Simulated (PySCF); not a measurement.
# Telling isomers of C5H5FO3 apart by NMR

PySCF 2.14 calculation with GIAO PBE0/pcSseg-1 shieldings and geometry: GFN2-xTB; in vacuum, one averaged value for each set of equivalent atoms, non-relativistic Hamiltonian, a single conformation.

References, each an isolated molecule treated in the same way: ¹H (σref 31.72), ¹³C (σref 186.93) vs TMS. Splittings of carbon signals by F and P are missing where no couplings were computed. Where no couplings were computed, multiplicities follow the n + 1 count of equivalent neighbours, and m marks all less simple cases (inequivalent or close neighbours, rings, F or P nearby). Shifts are as computed. Against solution values, carbons near 30 ppm lie about +3 ppm off and those near 130 ppm about +5 ppm. Of 1211 compounds with measured shifts, 218 miss one by over three times the rms of a fit or turn the order of signals round; such compounds aren't used in these exercises.

(1) Tabulate the signals of `C=CO/C(F)=C\OC=O`, `O=C1OC=C1COCF`, `CO[C@H]1C=C(F)OC1=O` and their relative energies.

(2) What is the quickest way to tell C=CO/C(F)=C\OC=O from CO[C@H]1C=C(F)OC1=O?

(3) What is the quickest way to tell C=CO/C(F)=C\OC=O from O=C1OC=C1COCF?

(4) What is the quickest way to tell O=C1OC=C1COCF from CO[C@H]1C=C(F)OC1=O?

## Answers

(1) 
```tsv
SMILES	carbon types	δC	δH	E rel. (kcal/mol)
C=CO/C(F)=C\OC=O	1×C 3×CH 1×CH2	162.3, 160.6, 148.0, 106.1, 101.6	8.06 (s, 1H), 7.61 (m, 1H), 7.22 (m, 1H), 5.20 (m, 1H), 4.83 (m, 1H)	18.4
O=C1OC=C1COCF	2×C 1×CH 2×CH2	180.4, 170.1, 124.3, 108.8, 62.8	8.34 (s, 1H), 5.62 (m, 2H), 4.26 (s, 2H)	22.1
CO[C@H]1C=C(F)OC1=O	2×C 2×CH 1×CH3	175.5, 171.7, 84.6, 83.0, 58.8	4.77 (m, 1H), 4.62 (m, 1H), 3.91 (s, 3H)	0.0
```

Energies are electronic energies at PBE0/pcSseg-1 on these geometries, without zero-point or thermal terms, each for the one conformer computed, which needn't be the lowest.

(2) Both give the same number of carbon signals, but DEPT or the intensities differ. The first has an ester carbonyl carbon (CH) at 160.6 ppm, the second a methyl carbon bonded to O (CH3) at 58.8 ppm. Their most deshielded carbons lie at 162.3 and 175.5 ppm. In the proton spectra the most deshielded non-exchanging signals are 8.06 (s, 1H) and 4.77 (m, 1H).

(3) Both give the same number of carbon signals, but DEPT or the intensities differ. The first has an alkene carbon bearing oxygen (CH) at 106.1 ppm, the second an allylic sp3 CH2 bonded to O at 62.8 ppm. Their most deshielded carbons lie at 162.3 and 180.4 ppm.

(4) Both give the same number of carbon signals, but DEPT or the intensities differ. The first has an alkene carbon bearing oxygen (CH) at 180.4 ppm, the second a β carbon of an enol-ether or enamine type C=C (CH) at 84.6 ppm. Their most deshielded carbons lie at 180.4 and 175.5 ppm. In the proton spectra the most deshielded non-exchanging signals are 8.34 (s, 1H) and 4.77 (m, 1H).

Timing: 3 timed runs behind this (PBE0/pcSseg-1 NMR shielding; inputs of 14 atoms) took 23 to 57 s of wall time each, on one thread of AMD EPYC (where recorded). Some hosts were shared with other jobs, which can slow a run.
